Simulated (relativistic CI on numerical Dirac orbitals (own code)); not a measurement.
Level scheme of Mc13+

Method of calculation: Dirac-Coulomb-Breit CI, orbitals from a KLI potential per configuration, model QED, unscaled Slater integrals (own radial code, finite nucleus).

CI space (outside the closed core [Xe] 4f14 5d10): 5f14 6s2 6p6 6d2, 5f14 6s2 6p6 6d 7s, 5f14 6s2 6p6 7s2, 5f14 6s2 6p6 6d 6f, 5f14 6s2 6p5 6d3, 5f14 6s2 6p6 6d 7p, 5f14 6s2 6p6 6f2, 5f14 6s2 6p6 7s 7p, 5f14 6s2 6p6 6f 7s, 5f14 6s2 6p6 5g2, 5f14 6s2 6p6 6d 6g, 5f14 6s2 6p6 5g 7s, 5f14 6s2 6p6 6d 5g, 5f14 6s2 6p6 7p2, 5f14 6s2 6p6 6d 7d, 5f14 6s2 6p5 6d2 6f, 5f14 6s2 6p6 6f 7p, 5f14 6s2 6p6 6d 8s, 5f14 6s2 6p6 5g 7p, 5f14 6s 6p6 6d3, 5f14 6s2 6p6 5g 6f, 5f14 6s2 6p6 6g2, 5f14 6s2 6p6 6g 7s, 5f14 6s2 6p5 6d2 7s, 5f13 6s2 6p6 6d3, 5f13 6s2 6p6 6d2 5g, 5f14 6s2 6p6 6d 8p, 5f14 6s2 6p6 6d 7f, 5f14 6s2 6p5 6d2 6g, 5f14 6s2 6p6 6g 7p. Double excitations out of closed p, d and f shells are left out; levels of such configurations are missing from the list, as are those of other unlisted configurations, and high levels can miss mixing partners. These lack a partner that the ground configuration has and come out too high: 5f14 6s2 6p5 6d2 6f, 5f14 6s2 6p5 6d2 7s, 5f13 6s2 6p6 6d2 5g, 5f14 6s2 6p5 6d2 6g.

The lowest level is 5f14 6s2 6p6 6d2 3F_2, with 75 % of that term; Hund's rules for 5f14 6s2 6p6 6d2 give 3F with J = 2, in agreement.

| No. | Configuration | Term | J | E (eV) | % | Next component (%) | Landé g | jj configuration (%) |
| --- | --- | --- | --- | --- | --- | --- | --- | --- |
| 1 | 5f14 6s2 6p6 6d2 | 3F | 2 | 0.0000 | 75 | 21 1D | 0.760 | 6d3/2^2 (98) |
| 2 | 5f14 6s2 6p6 6d2 | 3P | 0 | 3.1526 | 74 | 25 1S |  | 6d3/2^2 (97) |
| 3 | 5f14 6s2 6p6 6d2 | 3F | 3 | 6.5289 | 99 | 1 5f14 6s2 6p5 6d2 6f 3F | 1.083 | 6d3/2 6d5/2 (99) |
| 4 | 5f14 6s2 6p6 6d2 | 3P | 2 | 7.9857 | 48 | 33 1D | 1.175 | 6d3/2 6d5/2 (98) |
| 5 | 5f14 6s2 6p6 6d2 | 1G | 4 | 8.4456 | 63 | 36 3F | 1.090 | 6d3/2 6d5/2 (96) |
| 6 | 5f14 6s2 6p6 6d2 | 3P | 1 | 8.5419 | 99 | 1 5f14 6s2 6p5 6d2 6f 3P | 1.500 | 6d3/2 6d5/2 (99) |
| 7 | 5f14 6s2 6p6 6d2 | 3F | 4 | 14.2976 | 63 | 36 1G | 1.159 | 6d5/2^2 (96) |
| 8 | 5f14 6s2 6p6 6d2 | 3P | 2 | 15.2879 | 49 | 45 1D | 1.229 | 6d5/2^2 (99) |
| 9 | 5f14 6s2 6p6 6d2 | 1S | 0 | 19.0950 | 74 | 25 3P |  | 6d5/2^2 (97) |
| 10 | 5f14 6s2 6p6 6d 7s | 3D | 1 | 31.3268 | 100 |  | 0.498 | 6d3/2 7s (100) |
| 11 | 5f14 6s2 6p6 6d 7s | 3D | 2 | 31.9116 | 71 | 28 1D | 1.118 | 6d3/2 7s (98) |
| 12 | 5f14 6s2 6p6 6d 7s | 3D | 3 | 38.3571 | 100 |  | 1.333 | 6d5/2 7s (100) |
| 13 | 5f14 6s2 6p6 6d 7s | 1D | 2 | 39.7255 | 71 | 29 3D | 1.047 | 6d5/2 7s (98) |
| 14 | 5f14 6s2 6p6 6d 7p | 3F° | 2 | 48.2250 | 72 | 21 1D° | 0.769 | 6d3/2 7p1/2 (98) |
| 15 | 5f14 6s2 6p6 6d 7p | 3D° | 1 | 49.3201 | 53 | 29 1P° | 0.808 | 6d3/2 7p1/2 (96) |
| 16 | 5f14 6s2 6p6 6d 7p | 3P° | 2 | 55.8908 | 43 | 37 3D° | 1.274 | 6d5/2 7p1/2 (97) |
| 17 | 5f14 6s2 6p6 6d 7p | 3F° | 3 | 56.2103 | 45 | 28 1F° | 1.116 | 6d5/2 7p1/2 (96) |
| 18 | 5f14 6s2 6p5 6d3 | 3D° | 2 | 58.2226 | 25 | 23 5F° | 1.125 | 6p3/2^3 6d3/2^3 (92) |
| 19 | 5f14 6s2 6p5 6d3 | 5D° | 1 | 58.7982 | 35 | 21 5F° | 1.017 | 6p3/2^3 6d3/2^3 (85) |
| 20 | 5f14 6s2 6p5 6d3 | 5D° | 0 | 59.5221 | 64 | 33 3P° |  | 6p3/2^3 6d3/2^3 (89) |
| 21 | 5f14 6s2 6p5 6d3 | 3F° | 3 | 60.3552 | 23 | 17 5G° | 1.077 | 6p3/2^3 6d3/2^3 (90) |
| 22 | 5f14 6s2 6p5 6d3 | 5F° | 3 | 63.2835 | 33 | 30 5D° | 1.304 | 6p3/2^3 6d3/2^2 6d5/2 (90) |
| 23 | 5f14 6s2 6p6 7s2 | 1S | 0 | 63.3556 | 99 | 1 5f14 6s2 6p6 7p2 1S |  | closed (99) |
| 24 | 5f14 6s2 6p5 6d3 | 5S° | 2 | 64.0285 | 33 | 20 3P° | 1.641 | 6p3/2^3 6d3/2^2 6d5/2 (91) |
| 25 | 5f14 6s2 6p5 6d3 | 5F° | 4 | 64.3372 | 32 | 30 5G° | 1.229 | 6p3/2^3 6d3/2^2 6d5/2 (91) |
| 26 | 5f14 6s2 6p5 6d3 | 3F° | 2 | 64.9203 | 43 | 32 5D° | 1.023 | 6p3/2^3 6d3/2^2 6d5/2 (91) |
| 27 | 5f14 6s2 6p5 6d3 | 5D° | 1 | 65.3756 | 38 | 38 3D° | 0.939 | 6p3/2^3 6d3/2^2 6d5/2 (94) |
| 28 | 5f14 6s2 6p5 6d3 | 3G° | 3 | 65.6438 | 44 | 25 3F° | 0.974 | 6p3/2^3 6d3/2^2 6d5/2 (84) |
| 29 | 5f14 6s2 6p5 6d3 | 3G° | 5 | 65.7323 | 27 | 26 3H° | 1.186 | 6p3/2^3 6d3/2^2 6d5/2 (89) |
| 30 | 5f14 6s2 6p5 6d3 | 3F° | 4 | 65.7725 | 29 | 18 1G° | 1.118 | 6p3/2^3 6d3/2^2 6d5/2 (90) |
| 31 | 5f14 6s2 6p5 6d3 | 3P° | 0 | 66.0816 | 47 | 27 1S° |  | 6p3/2^3 6d3/2^2 6d5/2 (85) |
| 32 | 5f14 6s2 6p5 6d3 | 3H° | 6 | 66.4676 | 45 | 20 3I° | 1.145 | 6p3/2^3 6d3/2^2 6d5/2 (95) |
| 33 | 5f14 6s2 6p5 6d3 | 3G° | 4 | 67.2481 | 31 | 16 3F° | 1.129 | 6p3/2^3 6d3/2^2 6d5/2 (90) |
| 34 | 5f14 6s2 6p5 6d3 | 3G° | 3 | 67.2781 | 31 | 25 5f14 6s2 6p6 6d 6f 3G° | 0.925 | 6p3/2^3 6d3/2^2 6d5/2 (57) |
| 35 | 5f14 6s2 6p5 6d3 | 3S° | 1 | 67.2813 | 34 | 27 3P° | 1.585 | 6p3/2^3 6d3/2^2 6d5/2 (91) |
| 36 | 5f14 6s2 6p5 6d3 | 3D° | 2 | 67.5054 | 31 | 26 1D° | 1.195 | 6p3/2^3 6d3/2^2 6d5/2 (92) |
| 37 | 5f14 6s2 6p5 6d3 | 3G° | 3 | 67.6336 | 33 | 16 5D° | 1.101 | 6p3/2^3 6d3/2^2 6d5/2 (86) |
| 38 | 5f14 6s2 6p6 6d 6f | 3F° | 2 | 68.3843 | 36 | 20 1D° | 0.840 | 6d3/2 6f5/2 (60) |
| 39 | 5f14 6s2 6p5 6d3 | 3G° | 5 | 69.0752 | 34 | 27 1H° | 1.106 | 6p3/2^3 6d3/2^2 6d5/2 (92) |
| 40 | 5f14 6s2 6p6 6d 7p | 3D° | 2 | 69.4150 | 45 | 21 1D° | 1.052 | 6d3/2 7p3/2 (91) |
| 41 | 5f14 6s2 6p5 6d3 | 5D° | 4 | 69.5414 | 32 | 19 3G° | 1.166 | 6p3/2^3 6d3/2^2 6d5/2 (61) |
| 42 | 5f14 6s2 6p6 6d 7p | 3F° | 3 | 70.0092 | 41 | 26 1F° | 1.098 | 6d3/2 7p3/2 (76) |
| 43 | 5f14 6s2 6p6 6d 6f | 3H° | 4 | 70.1374 | 46 | 14 5f14 6s2 6p5 6d3 3G° | 0.980 | 6d3/2 6f5/2 (62) |
| 44 | 5f14 6s2 6p6 6d 7p | 3P° | 1 | 70.1966 | 45 | 31 3D° | 1.057 | 6d3/2 7p3/2 (83) |
| 45 | 5f14 6s2 6p5 6d3 | 3P° | 2 | 70.4250 | 39 | 17 3D° | 1.324 | 6p3/2^3 6d3/2^2 6d5/2 (83) |
| 46 | 5f14 6s2 6p5 6d3 | 3G° | 4 | 70.4862 | 20 | 18 3F° | 1.131 | 6p3/2^3 6d3/2 6d5/2^2 (52) |
| 47 | 5f14 6s2 6p5 6d3 | 3D° | 2 | 70.6585 | 26 | 15 5S° | 1.308 | 6p3/2^3 6d3/2 6d5/2^2 (69) |
| 48 | 5f14 6s2 6p6 6d 6f | 3D° | 1 | 70.6640 | 25 | 19 5f14 6s2 6p5 6d3 3D° | 0.890 | 6d3/2 6f5/2 (46) |
| 49 | 5f14 6s2 6p5 6d3 | 5F° | 4 | 70.8462 | 20 | 18 3G° | 1.134 | 6p3/2^3 6d3/2 6d5/2^2 (50) |
| 50 | 5f14 6s2 6p6 6d 7p | 3P° | 0 | 70.8991 | 98 | 1 5f14 6s2 6p5 6d3 3P° |  | 6d3/2 7p3/2 (98) |
| 51 | 5f14 6s2 6p5 6d3 | 5F° | 5 | 71.2935 | 21 | 21 5G° | 1.156 | 6p3/2^3 6d3/2 6d5/2^2 (68) |
| 52 | 5f14 6s2 6p6 6d 6f | 3F° | 3 | 71.3218 | 22 | 15 3D° | 1.174 | 6d3/2 6f7/2 (40) |
| 53 | 5f14 6s2 6p5 6d3 | 3D° | 3 | 71.9100 | 38 | 25 5P° | 1.299 | 6p3/2^3 6d3/2^2 6d5/2 (68) |
| 54 | 5f14 6s2 6p5 6d3 | 3D° | 2 | 71.9108 | 30 | 19 3F° | 1.147 | 6p3/2^3 6d3/2 6d5/2^2 (75) |
| 55 | 5f14 6s2 6p5 6d3 | 3G° | 5 | 72.0226 | 32 | 19 5f14 6s2 6p6 6d 6f 3H° | 1.147 | 6p3/2^3 6d3/2 6d5/2^2 (53) |
| 56 | 5f14 6s2 6p5 6d3 | 5G° | 6 | 72.4369 | 53 | 27 3I° | 1.188 | 6p3/2^3 6d3/2 6d5/2^2 (91) |
| 57 | 5f14 6s2 6p5 6d3 | 3P° | 1 | 72.9499 | 66 | 13 5D° | 1.471 | 6p3/2^3 6d3/2 6d5/2^2 (89) |
| 58 | 5f14 6s2 6p5 6d3 | 3D° | 3 | 73.1085 | 41 | 21 1F° | 1.160 | 6p3/2^3 6d3/2 6d5/2^2 (71) |
| 59 | 5f14 6s2 6p5 6d3 | 3F° | 4 | 73.2750 | 45 | 22 3G° | 1.166 | 6p3/2^3 6d3/2 6d5/2^2 (85) |
| 60 | 5f14 6s2 6p5 6d3 | 3D° | 1 | 73.5275 | 34 | 21 1P° | 0.829 | 6p3/2^3 6d3/2^2 6d5/2 (83) |
| 61 | 5f14 6s2 6p5 6d3 | 3G° | 5 | 73.6620 | 30 | 26 3H° | 1.139 | 6p3/2^3 6d3/2 6d5/2^2 (84) |
| 62 | 5f14 6s2 6p5 6d3 | 3I° | 7 | 73.7626 | 100 |  | 1.142 | 6p3/2^3 6d3/2 6d5/2^2 (100) |
| 63 | 5f14 6s2 6p6 6d 6f | 3F° | 3 | 74.4448 | 34 | 17 5f14 6s2 6p5 6d3 3F° | 1.200 | 6p3/2^3 6d3/2 6d5/2^2 (59) |
| 64 | 5f14 6s2 6p5 6d3 | 3P° | 2 | 74.5197 | 18 | 18 5f14 6s2 6p6 6d 6f 3P° | 1.254 | 6p3/2^3 6d3/2 6d5/2^2 (53) |
| 65 | 5f14 6s2 6p5 6d3 | 3G° | 4 | 74.5224 | 23 | 21 5f14 6s2 6p6 6d 6f 1G° | 1.030 | 6d5/2 6f5/2 (47) |
| 66 | 5f14 6s2 6p5 6d3 | 3F° | 3 | 74.6646 | 36 | 28 3D° | 1.207 | 6p3/2^3 6d3/2 6d5/2^2 (82) |
| 67 | 5f14 6s2 6p5 6d3 | 3P° | 0 | 75.0809 | 69 | 14 5f14 6s2 6p6 6d 6f 3P° |  | 6p3/2^3 6d3/2 6d5/2^2 (77) |
| 68 | 5f14 6s2 6p5 6d3 | 1G° | 4 | 75.4698 | 38 | 22 3F° | 1.147 | 6p3/2^3 6d3/2 6d5/2^2 (87) |
| 69 | 5f14 6s2 6p5 6d3 | 3D° | 1 | 75.5083 | 63 | 10 1P° | 0.802 | 6p3/2^3 6d3/2 6d5/2^2 (93) |
| 70 | 5f14 6s2 6p6 6d 6f | 3H° | 5 | 75.5167 | 42 | 29 5f14 6s2 6p5 6d3 3G° | 1.087 | 6p3/2^3 6d3/2 6d5/2^2 (51) |

Energies count from the lowest computed level; ° marks odd parity. Filled j subshells are mostly left out of the jj labels.

The mean weight of the leading LS term, summed over parents, in these 70 levels is 47 %, and that of the leading jj configuration (from the same eigenvectors) 83 %, so jj coupling describes them better and the LS labels are nominal.

At this charge energies of transitions that change n are usually good to better than 1 %, and those within a shell (Δn = 0) to a few per cent. Terms inside the open d or f shell come out 10 to 20 % too wide with unscaled integrals. Levels and lines within the n = 5 or 6 shells can be off by up to 10 % or somewhat more, and those that change n by about 2 %, since core polarisation is missing.

LS names give the leading component of a level, which can be under half, so a name can repeat, a term be missing and a line seem to break the LS rules.

Cost: the run behind this took 6.4 s (wall time) on one thread of Intel Xeon 6975P-C (Granite Rapids). The host was shared with other jobs.
